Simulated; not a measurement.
All-electron atom: the bohrium ion Bh+ in [Rn] 5f14 6d4 7s2.

Method: Dirac Kohn-Sham, BLYP, spin-unpolarised, spherical densities, finite nucleus; open shells fill j = l - 1/2 first; Fermi nuclear charge, rms radius 5.97 fm (estimated from 0.836 A^(1/3) + 0.57 fm); computed with a radial shooting solver on a logarithmic mesh with Libxc functionals.

Energy parts (hartree):
| part | energy |
|---|---|
| total | -41794.1399 |
| kinetic | 56867.4605 |
| electron-nucleus | -113129.9891 |
| Hartree | 15110.4690 |
| exchange-correlation | -642.0804 |

Orbitals (lengths in bohr, moments of r in powers of bohr; r(max) is where P^2 peaks; r(90%) holds 90 % of the orbital's charge):
1s1/2: occ. 2; eigenvalue (hartree) -6220.453; <r^2> 0.0001652; r(max) 0.005945; <r^4> 8.337e-08; r(90%) 0.0202; small-component weight 1.83e-01
2s1/2: occ. 2; eigenvalue (hartree) -1236.400; <r^2> 0.002366; r(max) 0.03779; <r^4> 0.00001033; r(90%) 0.0706; small-component weight 4.47e-02
2p1/2: occ. 2; eigenvalue (hartree) -1201.899; <r^2> 0.001554; r(max) 0.02538; <r^4> 5.526e-06; r(90%) 0.0600; small-component weight 4.52e-02
2p3/2: occ. 4; eigenvalue (hartree) -893.4910; <r^2> 0.002704; r(max) 0.03651; <r^4> 0.00001445; r(90%) 0.0767; small-component weight 3.52e-02
3s1/2: occ. 2; eigenvalue (hartree) -326.9001; <r^2> 0.01551; r(max) 0.1081; <r^4> 0.0003693; r(90%) 0.172; small-component weight 1.56e-02
3p1/2: occ. 2; eigenvalue (hartree) -310.2991; <r^2> 0.01364; r(max) 0.09875; <r^4> 0.0003014; r(90%) 0.164; small-component weight 1.57e-02
3p3/2: occ. 4; eigenvalue (hartree) -236.5236; <r^2> 0.01961; r(max) 0.1204; <r^4> 0.0006032; r(90%) 0.195; small-component weight 1.27e-02
3d3/2: occ. 4; eigenvalue (hartree) -210.4687; <r^2> 0.01443; r(max) 0.09141; <r^4> 0.0003668; r(90%) 0.173; small-component weight 1.26e-02
3d5/2: occ. 6; eigenvalue (hartree) -197.1513; <r^2> 0.01597; r(max) 0.09684; <r^4> 0.0004400; r(90%) 0.181; small-component weight 1.20e-02
4s1/2: occ. 2; eigenvalue (hartree) -90.87272; <r^2> 0.07006; r(max) 0.2393; <r^4> 0.007022; r(90%) 0.357; small-component weight 6.01e-03
4p1/2: occ. 2; eigenvalue (hartree) -82.89334; <r^2> 0.06836; r(max) 0.2338; <r^4> 0.006842; r(90%) 0.355; small-component weight 5.92e-03
4p3/2: occ. 4; eigenvalue (hartree) -62.27156; <r^2> 0.09295; r(max) 0.2740; <r^4> 0.01250; r(90%) 0.412; small-component weight 4.79e-03
4d3/2: occ. 4; eigenvalue (hartree) -49.78331; <r^2> 0.08906; r(max) 0.2601; <r^4> 0.01208; r(90%) 0.411; small-component weight 4.56e-03
4d5/2: occ. 6; eigenvalue (hartree) -46.29667; <r^2> 0.09625; r(max) 0.2707; <r^4> 0.01404; r(90%) 0.426; small-component weight 4.32e-03
4f5/2: occ. 6; eigenvalue (hartree) -29.85996; <r^2> 0.08407; r(max) 0.2230; <r^4> 0.01204; r(90%) 0.412; small-component weight 3.97e-03
4f7/2: occ. 8; eigenvalue (hartree) -28.85490; <r^2> 0.08728; r(max) 0.2275; <r^4> 0.01291; r(90%) 0.419; small-component weight 3.86e-03
5s1/2: occ. 2; eigenvalue (hartree) -22.48562; <r^2> 0.2768; r(max) 0.4804; <r^4> 0.1066; r(90%) 0.700; small-component weight 2.20e-03
5p1/2: occ. 2; eigenvalue (hartree) -19.02472; <r^2> 0.2900; r(max) 0.4866; <r^4> 0.1189; r(90%) 0.721; small-component weight 2.09e-03
5p3/2: occ. 4; eigenvalue (hartree) -13.35063; <r^2> 0.3935; r(max) 0.5640; <r^4> 0.2191; r(90%) 0.839; small-component weight 1.64e-03
5d3/2: occ. 4; eigenvalue (hartree) -8.29972; <r^2> 0.4568; r(max) 0.5882; <r^4> 0.3090; r(90%) 0.917; small-component weight 1.40e-03
5d5/2: occ. 6; eigenvalue (hartree) -7.47806; <r^2> 0.4962; r(max) 0.6112; <r^4> 0.3654; r(90%) 0.957; small-component weight 1.31e-03
5f5/2: occ. 6; eigenvalue (hartree) -1.69527; <r^2> 0.7978; r(max) 0.6806; <r^4> 1.153; r(90%) 1.26; small-component weight 8.56e-04
5f7/2: occ. 8; eigenvalue (hartree) -1.54519; <r^2> 0.8433; r(max) 0.6948; <r^4> 1.303; r(90%) 1.30; small-component weight 8.17e-04
6s1/2: occ. 2; eigenvalue (hartree) -3.85958; <r^2> 1.244; r(max) 0.9783; <r^4> 2.201; r(90%) 1.49; small-component weight 5.87e-04
6p1/2: occ. 2; eigenvalue (hartree) -2.71752; <r^2> 1.476; r(max) 1.040; <r^4> 3.188; r(90%) 1.64; small-component weight 4.96e-04
6p3/2: occ. 4; eigenvalue (hartree) -1.70087; <r^2> 2.208; r(max) 1.246; <r^4> 7.273; r(90%) 2.02; small-component weight 3.32e-04
6d3/2: occ. 4; eigenvalue (hartree) -0.49366; <r^2> 4.659; r(max) 1.591; <r^4> 38.37; r(90%) 3.06; small-component weight 1.58e-04
6d5/2: occ. 0; eigenvalue (hartree) -0.42764; <r^2> 5.423; r(max) 1.696; <r^4> 52.63; r(90%) 3.31; small-component weight 1.35e-04
7s1/2: occ. 2; eigenvalue (hartree) -0.53404; <r^2> 8.371; r(max) 2.380; <r^4> 105.4; r(90%) 3.95; small-component weight 8.44e-05

The highest occupied level is 6d3/2 at -13.433 eV. The density falls to 0.001 e/bohr^3 at r = 4.38 bohr. For comparison, the ionisation energy in NIST's Atomic Spectra Database is 17.5 eV (semi-empirical). In exact Kohn-Sham theory the highest level is minus the ionisation energy, but local and semilocal functionals leave it too shallow, through self-interaction and a potential that decays too fast; potentials with the right tail come closer. The electron density at the nucleus is 2.245e+07 e/bohr^3. Summed over all electrons, <r^2> = 71.79 bohr^2, which gives a Langevin (diamagnetic) susceptibility term of -56.9 x 10^-6 cm^3/mol.

Beside tabulated values, note that spin-unpolarised runs miss the spin-polarisation part of the exchange energy of open shells.

Cost: the calculation behind this needed 0.27 s of wall time on one thread (processor not recorded).
